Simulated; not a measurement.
Consider the formal exchange of groups at a Ge–N bond: `[NH2][GeH3]` + `CC(F)Cl` → `C[C](F)(Cl)[GeH3]` + NH₃.

Calculated with an electronic-structure code (gas phase, PBE0-D4/def2-TZVP geometries, no zero-point term in ΔE). CCSD(T)/CBS is the MP2 limit (def2-TZVPP, def2-QZVPP) plus CCSD(T) − MP2 in def2-TZVPP, frozen cores. This one scheme is used for every species. Functionals use def2-TZVPP. B3LYP here is the variant with VWN-RPA as its local correlation; programs differ in this. For Ge outer-core shells are correlated without core-valence functions, which leaves a few kJ/mol of doubt a bond. Scalar relativity is left out up to krypton.

| level | ΔE (kJ/mol) |
| --- | --- |
| PBE0-D4 | 26.7 |
| B3LYP-D4 | 27.1 |
| ωB97M-V | 26.8 |
| PBE0 | 31.6 |
| MP2/def2-TZVPP | 27.0 |
| HF/def2-QZVPP | 53.5 |
| SCS-MP2/def2-QZVPP | 30.3 |
| CCSD/CBS(def2) | 27.3 |

Q: What does CCSD(T)/CBS give? (Estimate.)

A: Computed: +23.5 kJ/mol. The listed levels differ from it by 3.2, 3.6, 3.3, 8.1, 3.5, 30.0, 6.8, 3.8 kJ/mol.

Largest T1 diagnostic among the species: 0.011.

The D4 term adds −8.7 kJ/mol with B3LYP and −4.9 kJ/mol with PBE0; it sums over pairs of atoms, weighted by their polarisabilities, and B3LYP, whose exchange is more repulsive, gets the larger term. From PBE to PBE0 (25 % exact exchange), in def2-TZVPP and without D4, ΔE moves by +4.8 kJ/mol. In def2-TZVPP, CCSD(T) changes the Hartree–Fock value by −25.2 kJ/mol (the triples alone add −3.8 kJ/mol) and MP2 changes it by −26.1 kJ/mol.

CCSD(T)/CBS has its own doubt, a few kJ/mol and more with outer-core shells, so smaller differences from it don't rank the levels.

Wall-clock times of runs on species here (4 to 11 atoms): PBE0-D4/def2-TZVPP single point (4 runs), 0.46 to 7.5 s each; wB97M-V/def2-TZVPP single point (4 runs), 1.9 to 29 s each; CCSD(T)/def2-QZVPP single point, 10 s; PBE0-D4/def2-TZVP vibrational analysis (3 runs), 7.5 to 86 s each. They ran on 2 threads of AMD EPYC 7R13 (where recorded). Some hosts were shared, and the program was a development build.
